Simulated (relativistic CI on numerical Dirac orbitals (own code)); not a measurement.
# Line list: Forbidden lines, Ds56+

Calculated at this level of theory: Dirac-Coulomb-Breit CI, KLI orbitals optimised for each configuration, model QED (radiative potential, 1s self-energy scaled to tabulated hydrogen-like ionisation energies), unscaled Slater integrals (own radial code, finite nucleus).

Configuration list (outside the closed core [Ar] 3d10 4p6): 4s2.4d10.4f8, 4s2.4d9.4f9, 4s2.4d8.4f10, 4s2.4d10.4f7.5s, 4s2.4d10.4f6.5s2, 4s.4d10.4f9, 4s2.4d10.4f7.6s, 4d10.4f10, 4s2.4d10.4f7.7s, 4s.4d10.4f7.5s2. Levels of other configurations are missing.

```csv
λ vac (nm),Lower,Upper,Type,A (s⁻¹),log gf
20.512,4s2.4d10.4f8 3F_4 [2],4s2.4d10.4f8 3G_4 [34],M1,1.97e+04,-5.95
22.568,4s2.4d10.4f8 5G_6 [1],4s2.4d10.4f8 3I_7 [30],M1,1.07e+04,-5.91
25.583,4s2.4d10.4f8 3P_2 [3],4s2.4d10.4f8 3F_3 [31],M1,9.38e+04,-5.19
26.405,4s2.4d10.4f8 3F_4 [2],4s2.4d10.4f8 5D_3 [21],M1,5.60e+04,-5.39
27.147,4s2.4d10.4f8 3P_2 [3],4s2.4d10.4f8 3D_1 [29],M1,7.97e+04,-5.58
27.741,4s2.4d10.4f8 5G_6 [1],4s2.4d10.4f8 3I_7 [18],M1,2.43e+04,-5.38
29.056,4s2.4d10.4f8 5G_6 [1],4s2.4d10.4f8 3H_5 [16],M1,2.01e+05,-4.55
29.768,4s2.4d10.4f8 3P_2 [3],4s2.4d10.4f8 3F_2 [26],M1,2.86e+05,-4.72
30.323,4s2.4d10.4f8 3F_4 [2],4s2.4d10.4f8 3F_3 [17],M1,1.01e+05,-5.01
30.394,4s2.4d10.4f8 3F_4 [2],4s2.4d10.4f8 3H_5 [16],M1,1.93e+05,-4.53
30.447,4s2.4d10.4f8 5G_6 [1],4s2.4d10.4f8 3G_5 [13],M1,2.50e+05,-4.42
30.464,4s2.4d10.4f8 3P_0 [4],4s2.4d10.4f8 3D_1 [32],M1,1.68e+05,-5.15
31.164,4s2.4d10.4f8 3P_2 [3],4s2.4d10.4f8 5D_3 [21],M1,1.36e+05,-4.86
32.004,4s2.4d10.4f8 3P_2 [3],4s2.4d10.4f8 3P_2 [20],M1,3.25e+04,-5.60
32.945,4s2.4d10.4f8 5G_6 [1],4s2.4d10.4f8 3I_7 [11],M1,2.16e+05,-4.28
34.743,4s2.4d10.4f8 3P_2 [3],4s2.4d10.4f8 3F_2 [19],M1,2.11e+05,-4.72
35.165,4s2.4d10.4f8 3P_0 [4],4s2.4d10.4f8 3D_1 [29],M1,2.05e+05,-4.94
35.752,4s2.4d10.4f8 7F_5 [5],4s2.4d10.4f8 3G_4 [37],M1,2.05e+04,-5.45
36.406,4s2.4d10.4f8 3F_4 [2],4s2.4d10.4f8 5D_4 [8],M1,5.15e+05,-4.04
36.555,4s2.4d10.4f8 7F_5 [5],4s2.4d10.4f8 7F_4 [35],M1,7.45e+05,-3.87
36.771,4s2.4d10.4f8 3P_2 [3],4s2.4d10.4f8 3F_3 [17],M1,9.31e+04,-4.88
38.686,4s2.4d10.4f8 5D_3 [7],4s2.4d10.4f8 3F_2 [36],M1,6.98e+04,-5.11
39.038,4s2.4d10.4f8 5D_3 [7],4s2.4d10.4f8 7F_4 [35],M1,2.39e+05,-4.31
39.471,4s2.4d10.4f8 5G_6 [1],4s2.4d10.4f8 7F_6 [6],M1,5.85e+05,-3.75
39.496,4s2.4d10.4f8 7F_5 [5],4s2.4d10.4f8 3G_4 [34],M1,7.44e+04,-4.81
39.725,4s2.4d10.4f8 3F_4 [2],4s2.4d10.4f8 5D_3 [7],M1,5.42e+05,-4.05
40.084,4s2.4d10.4f8 5G_6 [1],4s2.4d10.4f8 7F_5 [5],M1,3.45e+05,-4.04
42.675,4s2.4d10.4f8 3F_4 [2],4s2.4d10.4f8 7F_5 [5],M1,1.51e+05,-4.34
43.604,4s2.4d10.4f8 3P_2 [3],4s2.4d10.4f8 5D_1 [10],M1,5.21e+05,-4.35
51.573,4s2.4d10.4f8 3P_2 [3],4s2.4d10.4f8 5D_3 [7],M1,1.03e+05,-4.54
```

Terms are leading LS components. Brackets give the number of a level in order of energy, since labels repeat. The list gives strong lines, with weight on those to low levels, among the lowest 400 of 9810 levels, so that lines to higher ones, which can be the strongest, are missing. Levels whose partners in the same complex of configurations lie outside the list can be far off, and so can their lines. Rates are taken at the computed energies, electric ones in the length gauge.

At this charge energies of transitions that change n are usually good to better than 1 %, and those within a shell (Δn = 0) to a few per cent.

LS names give the leading component of a level, which can be under half, so a name can repeat, a term be missing and a line seem to break the LS rules.

Timing: the run behind this took 23 s of wall time on one thread (processor not recorded).
